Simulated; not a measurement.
Reactions of CH$_{9}$FSi$_{3}$, SMILES `F[SiH]([SiH3])C[SiH3]`.

Calculated with an electronic-structure code (gas phase, PBE0-D4/def2-TZVP geometries, no zero-point term in ΔE). CCSD(T)/CBS adds triple-zeta CCSD(T) − MP2 to the extrapolated MP2 energy (def2 sets, frozen cores). This one scheme is used for every species. Functionals use def2-TZVPP. One conformer a species, not always the lowest.

| reaction | B2PLYP (kcal/mol) | HF/CBS(def2) (kcal/mol) |
| --- | --- | --- |
| `F[SiH]([SiH3])C[SiH3]` + `OC=S` → `F[SiH]([SiH3])OC=S` + `C[SiH3]` | -21.3 | -24.2 |
| `F[SiH]([SiH3])C[SiH3]` + `C=C(F)S` → `C=C(F)S[SiH3]` + `F[SiH2]C[SiH3]` | -16.1 | -18.1 |
| `F[SiH]([SiH3])C[SiH3]` + `CNB[SiH3]` → `CN([SiH3])B[SiH3]` + `F[SiH2]C[SiH3]` | -7.8 | -10.5 |
| `F[SiH]([SiH3])C[SiH3]` → `C[SiH2][SiH](F)[SiH3]` | 3.1 | 4.3 |
| `F[SiH]([SiH3])C[SiH3]` + `C#CC` → `CC#C[SiH3]` + `F[SiH2]C[SiH3]` | -12.4 | -15.2 |
| `F[SiH]([SiH3])C[SiH3]` + `CCF` → `FCCC[SiH3]` + `F[SiH2][SiH3]` | 14.6 | 13.0 |

Q: Give the CCSD(T)/CBS values in the same order. (Best estimate.)

A: the program gave: -19.7, -15.6, -8.2, 3.8, -10.7, 15.2 kcal/mol.

Largest T1 diagnostic: 0.018, for `OC=S`.

Wall times of runs on species here: CCSD(T)/def2-TZVPP single point (15 runs), 3.6 s to 9.9 min each. They ran on 2 to 4 threads of various AMD EPYC, Arm Neoverse and Intel Xeon processors (where recorded), plus one NVIDIA H100 GPU for 2 of the runs. Some shared hosts and GPUs; development build.
